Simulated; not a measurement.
Reactions of C2H5BO (`BOC=C`).

Isolated molecules relaxed with PBE0-D4/def2-TZVP; ΔE leaves out vibrations. CCSD(T)/CBS adds triple-zeta CCSD(T) − MP2 to the extrapolated MP2 energy (def2 sets, frozen cores). This one scheme is used for every species. Functionals use def2-TZVPP. For Ge outer-core shells are correlated without core-valence functions, which leaves a few kJ/mol of doubt a bond. Scalar relativity is left out up to krypton. Each species was taken in one conformer, which may not be the lowest.

```json
{"reaction": "`BOC=C` + `COCCO` → `BOCCO` + `C=COC`", "MP2/CBS(def2) (kJ/mol)": "-3", "ωB97M-V (kJ/mol)": "-2", "CCSD(T)/CBS(def2) (kJ/mol)": "-2"}
{"reaction": "`BOC=C` + `C#C[CH](O)[GeH3]` → `B[CH](O)[GeH3]` + `C#COC=C`", "MP2/CBS(def2) (kJ/mol)": "201", "ωB97M-V (kJ/mol)": "189", "CCSD(T)/CBS(def2) (kJ/mol)": "199"}
{"reaction": "`BOC=C` + `CF` → `C=CCF` + `BO`", "MP2/CBS(def2) (kJ/mol)": "-45", "ωB97M-V (kJ/mol)": "-41", "CCSD(T)/CBS(def2) (kJ/mol)": "-42"}
{"reaction": "`BOC=C` + `O[SiH](O)[SiH3]` → `C=C[SiH2][SiH](O)O` + `BO`", "MP2/CBS(def2) (kJ/mol)": "-68", "ωB97M-V (kJ/mol)": "-58", "CCSD(T)/CBS(def2) (kJ/mol)": "-62"}
```

Largest T1 diagnostic: 0.014, for `BOC=C`.

Wall times of runs on species here: PBE0-D4/def2-TZVP vibrational analysis (7 runs), 7.5 s to 2.5 min each. They ran on 2 to 4 threads of AMD EPYC 7R13 (where recorded), plus one NVIDIA H100 GPU for one of the runs. Some shared hosts and GPUs; development build.
